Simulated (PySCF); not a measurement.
Unknown compound

An unknown has the formula C5H10N2OSi. Its calculated NMR data are:

¹H NMR (600 MHz, computed): δ 6.21 (m, 1H), 6.16 (m, 1H), 5.23 (m, 1H), 4.98 (s, 2H), 3.70 (s, 3H), 0.83 (br s, 2H).

¹³C{¹H} NMR (computed): δ 161.3 (C), 118.4 (CH), 118.4 (CH), 89.5 (CH), 56.0 (CH3).

PySCF 2.14 calculation with geometry: PBE0-D3(BJ)/def2-SVP and shielding tensors at CAM-B3LYP/pcSseg-1 (GIAO); no solvent model, one computed conformer, non-relativistic, one averaged value for each set of equivalent atoms.

δ = σ(ref) − σ, references computed at the same level: ¹H (31.33 ppm) and ¹³C (182.45 ppm) against TMS.

Which candidate is it?
A. COCc1cncn1[SiH3]
B. CN[Si@@H](N)c1ccco1
C. COc1cccn1[SiH2]N
D. CCO[SiH2]n1ccnc1

Results:

C. 

- The formula gives 3 degrees of unsaturation (1 ring in the answer).
- 5 carbon signals for 5 carbons: no two carbons are equivalent.
- Carbon types of the structure: 1 × C, 3 × CH, 1 × CH3, leaving 4 H on heteroatoms.
- δC 161.3: aromatic carbon bearing oxygen; an ipso carbon deshielded by its heteroatom.
- δC 118.4: aromatic CH next to a ring nitrogen; it is ortho or para to a lone-pair donor and shielded by resonance.
- δC 118.4, 89.5: aromatic CH.
- δH 6.21: hydrogen on an aromatic CH next to a ring nitrogen; ortho or para to a lone-pair donor, hence upfield of benzene.
- δH 0.83: hydrogen on a nitrogen bonded to Si; exchangeable; this is the value without hydrogen bonding to other molecules.

The others: CN[Si@@H](N)c1ccco1 has carbons computed at 164.4, 155.1, 133.4, 118.6, 30.9; COCc1cncn1[SiH3] has carbons computed at 149.8, 139.7, 139.4, 67.1, 56.5, with a different DEPT pattern; CCO[SiH2]n1ccnc1 would give 6 signals for carbon-bound and other non-exchanging H, not 5.

OH and NH positions are those of a molecule without intermolecular hydrogen bonds; in solution they move with solvent, concentration and temperature, and exchange usually removes their couplings. Shifts are as computed, not scaled to solution data. Of 1211 compounds with measured shifts, 218 miss one by over three times the rms of a fit or turn the order of signals round; such compounds aren't used in these exercises. No couplings were computed; multiplicities are counted from neighbouring protons, with m where these are inequivalent, close in shift, in a saturated or five-membered ring or joined by F or P, and br s for small geminal =CH2 splittings.

Cost: 4 timed runs behind this (CAM-B3LYP/pcSseg-1 NMR shielding; inputs of 19 atoms) needed 83 s to 1.7 min of wall time each, on one thread of AMD EPYC or Arm Neoverse N1. The hosts were shared with other jobs.
